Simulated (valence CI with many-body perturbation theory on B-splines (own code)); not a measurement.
# Which ion has this spectrum?

A relativistic CI+MBPT calculation for an atom or ion with 72 electrons gives these levels (cm⁻¹):

```tsv
J	Parity	E	g
0	even	0	
1	even	375916	1.50
4	even	412625	1.05
2	even	421229	1.17
3	even	429211	1.09
2	even	775044	1.35
0	even	777288	
4	even	788209	1.14
3	even	791243	1.20
5	even	803914	1.09
6	even	815028	1.07
1	even	816395	1.03
3	even	823300	1.04
4	even	829213	1.04
```

The energies are calculated, and their last digits are not significant.

Problem. Which is it?
A. Nh41+
B. Lv44+
C. Ts45+
D. Mc43+

Solution. B. Lv44+, ground level (5d3/2^4) J=0.

The calculation behind this took 72 s of wall time on one thread of Intel Xeon at 2.3 GHz. The host was shared with other jobs.
